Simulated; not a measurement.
Results at the PBE0-D4/def2-TZVP geometry: HOMO energy (ωB97M-V/def2-TZVPP) -9.60 eV; HOMO–LUMO gap (PBE/def2-TZVPP) 3.95 eV; size of the dipole moment (PBE/def2-TZVPP) 2.32 D.

(1) Which molecule gave them?
A. `[F][Ga]([F])[F]`
B. `[CH3][Ga]([NH2])[NH2]`
C. `[CH3][Ga]([SiH3])[Cl]`
D. `[SiH3][CH2][GaH][Cl]`

Results:

(1) C. The others give `[F][Ga]([F])[F]`: -14.31, 6.29, 0.00; `[CH3][Ga]([NH2])[NH2]`: -8.96, 4.79, 0.23; `[SiH3][CH2][GaH][Cl]`: -10.32, 4.59, 2.29.

Wall times of runs on species here: PBE0-D4/def2-TZVP vibrational analysis (4 runs), 17 s to 2.8 min each. They ran on 2 to 4 threads of Arm Neoverse V2 or Intel Xeon Platinum 8581C (where recorded). Some shared hosts; development build.
